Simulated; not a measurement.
Reaction (germylene formation by 1,1-elimination): `N[SiH2][CH2][GeH2][NH2]` → `[NH2][GeH]` + `C[SiH2]N`

Isolated molecules relaxed with PBE0-D4/def2-TZVP; ΔE leaves out vibrations. CCSD(T)/CBS adds triple-zeta CCSD(T) − MP2 to the extrapolated MP2 energy (def2 sets, frozen cores). For Ge outer-core shells are correlated without core-valence functions, which leaves a few kJ/mol of doubt a bond. Scalar relativity is left out up to krypton. Each species was taken in one conformer, which may not be the lowest.

`N[SiH2][CH2][GeH2][NH2]`:

```xyz
15

N    -1.451    1.277   -0.189
Si   -0.482    1.023    1.226
C     1.111    0.197    0.731
Ge    0.866   -1.439   -0.310
N     0.082   -0.936   -1.900
H    -1.059    1.837   -0.933
H    -2.419    1.525   -0.053
H    -1.285    0.148    2.122
H    -0.171    2.273    1.986
H     1.719    0.883    0.133
H     1.682   -0.037    1.635
H     0.033   -2.445    0.526
H     2.213   -2.098   -0.667
H    -0.829   -0.523   -1.736
H    -0.010   -1.686   -2.571
```

`[NH2][GeH]`:

```xyz
5

N    -0.224    0.209    0.521
Ge    0.084   -1.198   -0.585
H    -0.688    0.096    1.408
H     0.034    1.166    0.340
H     0.794   -0.273   -1.684
```

`C[SiH2]N`:

Cartesian coordinates in Å:
```
C -0.438 1.078 0.777
Si 0.310 0.074 -0.614
N 0.282 -1.635 -0.424
H -0.370 2.148 0.558
H 0.082 0.894 1.720
H -1.494 0.831 0.918
H 1.737 0.470 -0.764
H -0.433 0.382 -1.868
H 0.901 -2.091 0.226
H -0.576 -2.151 -0.529
```

```tsv
species	CCSD(T)/CBS(def2) energy (Eh)
`N[SiH2][CH2][GeH2][NH2]`	-2518.72218
`[NH2][GeH]`	-2132.60664
`C[SiH2]N`	-386.08232
```

**Question.** Work out ΔE.

**Answer.** ΔE = (-2132.60664) + (-386.08232) − (-2518.72218) = 0.03322 Eh = +87.2 kJ/mol.

Largest T1 diagnostic among the species: 0.015.

In def2-TZVPP, CCSD(T) changes the Hartree–Fock value by +35.2 kJ/mol (the triples alone add +3.9 kJ/mol) and MP2 changes it by +48.1 kJ/mol. From PBE to PBE0 (25 % exact exchange), in def2-TZVPP and without D4, ΔE moves by +17.5 kJ/mol.

Wall-clock times of runs on species here (5 to 15 atoms): PBE0-D4/def2-TZVPP single point (3 runs), 1.1 to 5.5 s each on 2 threads, plus one NVIDIA H100 GPU for one of the runs; CCSD(T)/def2-TZVPP single point (3 runs), 7.5 to 50 s each on 2 threads, plus one NVIDIA H100 GPU for one of the runs; PBE0-D4/def2-TZVP relaxation (3 runs), 7 to 22 s each on 2 threads, plus one NVIDIA H100 GPU for one of the runs; PBE0-D4/def2-TZVP vibrational analysis (2 runs), 20 to 96 s each on 2 threads. The processor was AMD EPYC 7R13 (where recorded). Some hosts and some GPUs were shared, and the program was a development build.
